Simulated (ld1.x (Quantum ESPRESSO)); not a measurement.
Building the PAW potential for Np (PBE, scalar-relativistic).

ld1.x (Quantum ESPRESSO) 7.5 input, shortened:

```
&input
   title='Np', zed=93., rel=1, dft='PBE', iswitch=3,
   config='[Rn] 5f4 6d1.5 7s1.5 7p0'
 /
 &inputp
   pseudotype=3, lpaw=.true., tm=.true., lloc=-2, rcloc=2.00,
   nlcc=.true., new_core_ps=.true.,
   which_augfun='BESSEL', rmatch_augfun=0.95
 /
8
6S  1  0   2.00   0.00  1.80  2.05  0.0
7S  2  0   1.50   0.00  1.80  2.05  0.0
6P  2  1   6.00   0.00  2.30  2.70  0.0
7P  3  1   0.00   0.00  2.30  2.70  0.0
6D  3  2   1.50   0.00  1.85  2.45  0.0
6D  3  2   0.00   0.95  1.85  2.45  0.0
5F  4  3   4.00   0.00  1.30  1.40  0.0
5F  4  3   0.00   0.30  1.30  1.40  0.0
 &test
   configts(1)='5f4 6s2 6p6 6d1.5 7s1.5 7p0'
 /
```

Problem. Is a potential produced?

Solution. No. ld1.x (Quantum ESPRESSO) 7.5 stopped with "new_paw_hamiltonian: negative rho": the spherical valence density built from the smooth waves and the augmentation charge turned negative at some radius.

Cost: the calculation behind this lasted 0.19 s of wall time on one thread (processor not recorded).
